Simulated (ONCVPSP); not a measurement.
## Building the ONCV potential for lithium (Li) (BLYP, non-relativistic).

- Element: Li
- Generator: ONCVPSP 4.0.1
- Type: optimised norm-conserving Vanderbilt (ONCV)
- Functional: BLYP
- Relativity: non-relativistic
- Frozen core: none
- Valence charge: 3
- Reference configuration: 1s2 (charge +1)
- Partial waves: 1s: rc 0.65 bohr, ncon 4, nbas 8, qcut 14.5 1/bohr, 2 projectors, debl 2.5 Ha; p scattering state at 0.13 Ha: rc 0.65 bohr, ncon 5, nbas 10, qcut 15.3 1/bohr, 2 projectors, debl 0.5 Ha; d scattering state at 0.43 Ha: rc 0.50 bohr, ncon 5, nbas 9, qcut 17.2 1/bohr, 1 projector
- Local potential: polynomial inside 0.50 bohr (lpopt 5, dvloc0 1 Ha)
- Core correction: none

All-electron outer shells of the reference configuration (BLYP, non-relativistic, ld1.x):

| shell | level (eV) | outermost node (bohr) | outermost maximum (bohr) |
| --- | --- | --- | --- |
| 1s | -60.71 | – | 0.36 |

Task: Does the generator finish with these settings?

Result: Yes, a potential is produced and its reference levels are reproduced.

Task: Estimate the cutoffs (Ha) at which the residual kinetic energy of the hardest occupied pseudo-wave falls to 1 and 0.1 mHa per electron.

Result: 87 Ha and 109 Ha.

Task: Does the potential have ghost states?

Result: No bound ghost flagged; no localised positive-energy state flagged.

Task: Tests: 1s2 2s1; 1s2 2s0.5; 1s2 2p1; 1s1 2s1. Which has the largest error in its energy relative to the reference configuration, and how large is it?

Result: 1s1 2s1, with +145 meV (all-electron minus pseudo) on +63.38 eV.

Time and hardware: the ONCVPSP run behind this took 5.1 s of wall time on one thread (processor not recorded).
